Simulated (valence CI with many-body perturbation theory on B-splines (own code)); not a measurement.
# Sg75+: electric-dipole lines

Computed by relativistic CI+MBPT: three valence electrons over a frozen Dirac-Fock core [Ar] 3d10, a basis of 11 s, 11 p, 10 d, 8 f, 5 g, 2 h functions for each j, with the one-electron correlation potential Σ1, the two-electron term Σ2, the three-electron term Σ3, Breit, model QED; selected CI, second order for the rest, scaled by the run's own slope (own B-spline code, finite nucleus).

No measured spectrum was set against this ion. As an estimate, large intervals hold to a few tenths of a per cent, small ones and those within an open d or f shell to about a per cent.

Lines 51 to 100 of 545 in falling wavelength, among levels below 2736.2 eV, chosen from the strongest by gf and those to the six lowest levels. Wavelengths and rates use the calculated energies. Electric multipoles are in the length gauge with retardation, E1 and E2 with the static RPA response of the core. Weak lines are less certain than strong ones. Lines between different terms over intervals too small for the method are left out, as are lines whose strength nearly cancels. Where a level lies close to another of its J and parity, the split of strength between their lines is uncertain. The highest levels of a list are the least certain.

Levels are named by their leading jj configuration (3d3/2^4 stands for four electrons in 3d with j = 3/2), which in mixed levels can hold well under half, so a name can repeat and another be missing. Letters in brackets count levels of one name in rising energy.

```
λ vac (nm)                          Upper                          Lower   A (s⁻¹)  S (a.u.) with core polarisation  S without
     5.794  (4p1/2 4p3/2 4d3/2) J=5/2 [b]         (4s 4p3/2 4d3/2) J=7/2  1.21e+11                         6.98e-02   7.33e-02
     5.505          (4p1/2^2 4p3/2) J=3/2     (4s 4p1/2 4p3/2) J=3/2 [a]  4.17e+10                         1.37e-02   1.44e-02
     5.255     (4s 4p1/2 4d3/2) J=3/2 [a]     (4s 4p1/2 4p3/2) J=3/2 [b]  5.10e+10                         1.46e-02   1.53e-02
     4.949         (4s 4p1/2 4d3/2) J=5/2     (4s 4p1/2 4p3/2) J=3/2 [b]  1.47e+10                         5.29e-03   5.54e-03
     4.872     (4s 4p1/2 4d3/2) J=3/2 [a]         (4s 4p1/2 4p3/2) J=5/2  1.77e+10                         4.04e-03   4.23e-03
     4.690      (4p1/2 4d3/2 4d5/2) J=9/2      (4p1/2 4p3/2 4d5/2) J=9/2  1.00e+11                         5.11e-02   5.33e-02
     4.615      (4p1/2 4d3/2 4f5/2) J=9/2      (4p1/2 4d3/2 4d5/2) J=9/2  7.70e+10                         3.73e-02   3.89e-02
     4.608         (4s 4p1/2 4d3/2) J=5/2         (4s 4p1/2 4p3/2) J=5/2  6.28e+10                         1.82e-02   1.89e-02
     4.601     (4s 4p1/2 4d3/2) J=3/2 [a]     (4s 4p1/2 4p3/2) J=3/2 [a]  1.69e+10                         3.24e-03   3.37e-03
     4.555         (4s 4p1/2 4d3/2) J=1/2     (4s 4p1/2 4p3/2) J=3/2 [b]  5.68e+09                         5.30e-04   5.47e-04
     4.478     (4s 4p1/2 4d3/2) J=3/2 [b]     (4s 4p1/2 4p3/2) J=3/2 [b]  1.24e+10                         2.21e-03   2.30e-03
     4.365         (4s 4p1/2 4d3/2) J=5/2     (4s 4p1/2 4p3/2) J=3/2 [a]  1.41e+09                         3.46e-04   3.58e-04
     4.365             (4s^2 4d3/2) J=3/2             (4s^2 4p3/2) J=3/2  3.50e+10                         5.75e-03   5.96e-03
     4.197     (4s 4p1/2 4d3/2) J=3/2 [b]         (4s 4p1/2 4p3/2) J=5/2  7.15e+08                         1.04e-04   1.05e-04
     4.056         (4s 4p1/2 4d3/2) J=1/2     (4s 4p1/2 4p3/2) J=3/2 [a]  1.82e+10                         1.20e-03   1.25e-03
     4.037     (4s 4d5/2 4f7/2) J=7/2 [a]             (4s 4d5/2^2) J=7/2  1.42e+11                         3.70e-02   3.84e-02
     3.995     (4s 4p1/2 4d3/2) J=3/2 [b]     (4s 4p1/2 4p3/2) J=3/2 [a]  3.56e+10                         4.48e-03   4.65e-03
     3.959     (4s 4p3/2 4f7/2) J=7/2 [b]     (4s 4p3/2 4d5/2) J=5/2 [b]  2.75e+11                         6.73e-02   6.98e-02
     3.942  (4p1/2 4p3/2 4f7/2) J=7/2 [a]  (4p1/2 4p3/2 4d5/2) J=5/2 [b]  2.30e+11                         5.56e-02   5.76e-02
     3.930     (4s 4d3/2 4f7/2) J=9/2 [a]     (4s 4p3/2 4f5/2) J=7/2 [a]  1.06e+11                         3.17e-02   3.28e-02
     3.924  (4p1/2 4p3/2 4f7/2) J=9/2 [b]  (4p1/2 4p3/2 4d5/2) J=7/2 [b]  2.33e+11                         6.96e-02   7.20e-02
     3.921         (4s 4d5/2 4f7/2) J=9/2             (4s 4d5/2^2) J=9/2  1.97e+11                         5.86e-02   6.08e-02
     3.919         (4s 4p3/2 4f7/2) J=3/2         (4s 4p3/2 4d5/2) J=1/2  3.62e+11                         4.30e-02   4.47e-02
     3.913         (4s 4d5/2 4f7/2) J=3/2             (4s 4d5/2^2) J=3/2  3.35e+11                         3.97e-02   4.11e-02
     3.884      (4p1/2 4p3/2 4f7/2) J=3/2      (4p1/2 4p3/2 4d5/2) J=1/2  3.08e+11                         3.56e-02   3.69e-02
     3.869     (4s 4p3/2 4f7/2) J=9/2 [a]     (4s 4p3/2 4d5/2) J=7/2 [a]  2.50e+11                         7.16e-02   7.42e-02
     3.867  (4p1/2 4p3/2 4f7/2) J=5/2 [b]  (4p1/2 4p3/2 4d5/2) J=3/2 [b]  2.96e+11                         5.07e-02   5.24e-02
     3.858     (4s 4p3/2 4f7/2) J=7/2 [a]     (4s 4p3/2 4d5/2) J=7/2 [a]  1.14e+11                         2.59e-02   2.69e-02
     3.846     (4s 4d3/2 4f7/2) J=7/2 [b]     (4s 4d3/2 4d5/2) J=5/2 [b]  3.11e+11                         6.98e-02   7.24e-02
     3.846     (4s 4d3/2 4f7/2) J=5/2 [b]     (4s 4d3/2 4d5/2) J=3/2 [b]  2.80e+11                         4.71e-02   4.89e-02
     3.844         (4s 4d5/2 4f7/2) J=5/2             (4s 4d5/2^2) J=5/2  4.50e+11                         7.58e-02   7.86e-02
     3.842         (4s 4d3/2 4f7/2) J=3/2         (4s 4d3/2 4d5/2) J=1/2  4.27e+11                         4.78e-02   4.96e-02
     3.833     (4s 4p1/2 4f7/2) J=7/2 [b]     (4s 4p1/2 4d5/2) J=5/2 [b]  5.08e+11                         1.13e-01   1.17e-01
     3.830         (4s 4p1/2 4f7/2) J=5/2         (4s 4p1/2 4d5/2) J=3/2  6.29e+11                         1.05e-01   1.09e-01
     3.824     (4s 4p3/2 4f7/2) J=5/2 [b]     (4s 4p3/2 4d5/2) J=3/2 [b]  3.99e+11                         6.61e-02   6.86e-02
     3.815     (4s 4p3/2 4f7/2) J=5/2 [a]     (4s 4p3/2 4d5/2) J=3/2 [a]  4.38e+11                         7.21e-02   7.48e-02
     3.787             (4s^2 4f7/2) J=7/2             (4s^2 4d5/2) J=5/2  6.50e+11                         1.39e-01   1.45e-01
     3.781          (4p1/2^2 4f7/2) J=7/2          (4p1/2^2 4d5/2) J=5/2  4.81e+11                         1.03e-01   1.06e-01
     3.779    (4s 4d5/2 4f7/2) J=11/2 [a]             (4s 4d5/2^2) J=9/2  1.57e+11                         5.00e-02   5.19e-02
     3.777     (4s 4p1/2 4f7/2) J=7/2 [a]     (4s 4p1/2 4d5/2) J=5/2 [a]  5.79e+11                         1.23e-01   1.28e-01
     3.775     (4s 4d3/2 4f7/2) J=5/2 [b]     (4s 4d3/2 4d5/2) J=5/2 [b]  1.81e+11                         2.88e-02   2.99e-02
     3.768         (4s 4p1/2 4f7/2) J=9/2         (4s 4p1/2 4d5/2) J=7/2  4.82e+11                         1.27e-01   1.32e-01
     3.763     (4s 4p3/2 4f7/2) J=7/2 [a]     (4s 4p3/2 4d5/2) J=5/2 [a]  3.24e+11                         6.82e-02   7.07e-02
     3.763  (4p1/2 4p3/2 4f7/2) J=7/2 [b]  (4p1/2 4p3/2 4d5/2) J=5/2 [a]  3.64e+11                         7.66e-02   7.93e-02
     3.760  (4p1/2 4p3/2 4f7/2) J=5/2 [a]  (4p1/2 4p3/2 4d5/2) J=3/2 [a]  5.09e+11                         8.02e-02   8.32e-02
     3.756     (4s 4d3/2 4f7/2) J=7/2 [b]     (4s 4d3/2 4d5/2) J=7/2 [b]  1.29e+11                         2.71e-02   2.81e-02
     3.756     (4s 4d3/2 4f7/2) J=5/2 [a]     (4s 4d3/2 4d5/2) J=3/2 [a]  3.98e+11                         6.24e-02   6.47e-02
     3.753     (4s 4d5/2 4f7/2) J=7/2 [b]             (4s 4d5/2^2) J=5/2  7.50e+11                         1.56e-01   1.62e-01
     3.741     (4s 4d3/2 4f7/2) J=7/2 [a]     (4s 4d3/2 4d5/2) J=5/2 [a]  3.66e+11                         7.56e-02   7.84e-02
     3.736     (4s 4d3/2 4f7/2) J=9/2 [b]     (4s 4d3/2 4d5/2) J=7/2 [b]  4.08e+11                         1.05e-01   1.09e-01
```

Run time: the run behind this took 2.1 min of wall time on one thread of Intel Xeon Platinum 8259CL (Skylake/Cascade Lake). The host was shared with other jobs, which can slow a run.
